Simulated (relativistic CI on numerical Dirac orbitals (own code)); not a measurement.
# Radial parameters of Md V

Computed by Dirac-Coulomb-Breit CI, orbitals from a KLI potential per configuration, model QED, valence Slater integrals scaled by 0.85, P86 correlation energy added to each configuration (own radial code, finite nucleus).

Slater integrals F^k, G^k are unscaled and averaged over j, outside the closed core [Xe] 4f14 5d10; ζ comes from projecting the Hamiltonian with its Breit term on Σ l·s of the shell.

- 5f11 6s2 6p6: F^2(5f,5f) = 99517, F^4(5f,5f) = 65327, F^6(5f,5f) = 48101, ζ(5f) = 5021.5 cm⁻¹; <r>(5f) = 1.003, <r^2>(5f) = 1.198 (bohr units).
- 5f10 6s2 6p6 6d: F^2(5f,5f) = 102110, F^4(5f,5f) = 67228, F^6(5f,5f) = 49578, ζ(5f) = 5264.1, F^2(5f,6d) = 38984, F^4(5f,6d) = 20419, G^1(5f,6d) = 17873, G^3(5f,6d) = 14694, G^5(5f,6d) = 11466, ζ(6d) = 3922.1 cm⁻¹; <r>(5f) = 0.981, <r^2>(5f) = 1.14, <r>(6d) = 2.031, <r^2>(6d) = 4.654 (bohr units).
- 5f13 6s2 6p4: ζ(5f) = 4521.2, F^2(6p,6p) = 71740, F^2(5f,6p) = 66019, G^2(5f,6p) = 42050, G^4(5f,6p) = 31308, ζ(6p) = 94187 cm⁻¹; <r>(5f) = 1.033, <r^2>(5f) = 1.28, <r>(6p) = 1.491, <r^2>(6p) = 2.502 (bohr units).

Averages of the first 10 configurations, taken without configuration mixing, which lowers the lowest level and can move excited configurations by several eV; other configurations of the list can lie among them:

| Configuration | Parity | States | Average energy above the lowest level (eV) |
| --- | --- | --- | --- |
| 5f11 6s2 6p6 | odd | 364 | 5.2 |
| 5f10 6s2 6p6 6d | even | 10010 | 22.5 |
| 5f13 6s2 6p4 | odd | 210 | 47.2 |
| 5f10 6s2 6p6 7s | even | 2002 | 25.1 |
| 5f12 6s2 6p5 | odd | 546 | 25.6 |
| 5f10 6s2 6p6 7p | odd | 6006 | 34.1 |
| 5f10 6s2 6p6 8s | even | 2002 | 43.4 |
| 5f10 6s2 6p6 8p | odd | 6006 | 47.2 |
| 5f13 6p6 | odd | 14 | 128.0 |
| 5f13 6s 6p5 | even | 168 | 85.9 |

Run time: the run behind this needed 2.5 s (wall time) on one thread (processor not recorded).
